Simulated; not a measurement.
Task: These are the eigenvalues of the occupied orbitals of an atom or ion with whole-number occupations (hartree). All-electron calculation, Dirac Kohn-Sham, PBE, spin-unpolarised, spherical densities, finite nucleus; Fermi nuclear charge, rms radius of each element as measured or else 0.836 A^(1/3) + 0.57 fm. Program: a radial shooting solver on a logarithmic mesh with Libxc functionals.

1s1/2: -4966.781
2s1/2: -951.9951
2p1/2: -921.3720
2p3/2: -727.8618
3s1/2: -246.3591
3p1/2: -232.0768
3p3/2: -186.7557
3d3/2: -164.1461
3d5/2: -155.3041
4s1/2: -66.26369
4p1/2: -59.63949
4p3/2: -47.44993
4d3/2: -36.93840
4d5/2: -34.75028
4f5/2: -20.90447
4f7/2: -20.30472
5s1/2: -16.39930
5p1/2: -13.69313
5p3/2: -10.59037
5d3/2: -6.61021
5d5/2: -6.14605
6s1/2: -3.64545
6p1/2: -2.81249
6p3/2: -2.26872
5f5/2: -1.81252
5f7/2: -1.74485

Which element is it, and in what charge state? The configuration may be excited. Open shells, if any, fill j = l - 1/2 first.

Result: Z = 98, californium, charge +4: Cf4+ in [Rn] 5f8. The list shows which subshells hold electrons but not how many an open one holds; the 1s level, -4966.8 hartree, gives Z - s = 99.7 by -(Z - s)^2/2, which with screening and relativity narrows Z to a few neighbours, and the depths of the outer levels then fix element, charge and occupations together.

Cost: the run behind this needed 0.26 s (wall time) on one thread (processor not recorded).
